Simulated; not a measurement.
`[Cl][Al]([Br])[Br]` + `C[S][Sn][NH2]` → `[NH2][Al]([Br])[Br]` + `C[S][Sn][Cl]`  (redistribution)

Program: an electronic-structure code. Geometries: PBE0-D4/def2-TZVP. ΔE: electronic, gas phase. CBS: MP2 limit from def2 TZ/QZ plus the TZ coupled-cluster correction, frozen cores. Functionals use def2-TZVPP. def2 core potentials past Kr. For Br, Sn outer-core shells are correlated without core-valence functions, which leaves a few kJ/mol of doubt a bond. Scalar relativity is left out up to krypton. Each species was taken in one conformer, which may not be the lowest.

```
             level  ΔE (eV)
            revPBE    -0.49
SCS-MP2/def2-QZVPP    -0.43
      HF/CBS(def2)    -0.52
    CCSD/CBS(def2)    -0.44
```

(1) What does CCSD(T)/CBS give? (Best estimate.)

Largest T1 diagnostic among the species: 0.016.

Answers

(1) Computed: -0.42 eV. The listed levels differ from it by -0.07, -0.01, -0.10, -0.02 eV.

Leaving LDA and LC-ωPBE aside and taking each functional with its dispersion term where it has one, the values, not all of them listed here, spread over 0.08 eV, from BHLYP-D4 to ωB97X-V. In def2-TZVPP, CCSD(T) changes the Hartree–Fock value by +0.12 eV (the triples alone add +0.01 eV) and MP2 changes it by +0.12 eV.

CCSD(T)/CBS has its own doubt, a few kJ/mol and more with outer-core shells, so smaller differences from it don't rank the levels.

Wall-clock times of runs on species here (4 to 9 atoms): LC-wPBE/def2-TZVPP single point (4 runs), 2.1 to 9.5 s each; PBE0-D4/def2-TZVP vibrational analysis (3 runs), 1.8 to 5 min each. They ran on 2 to 4 threads of AMD EPYC or Arm Neoverse V2 (where recorded). Some hosts were shared with other jobs. The program was a development build.
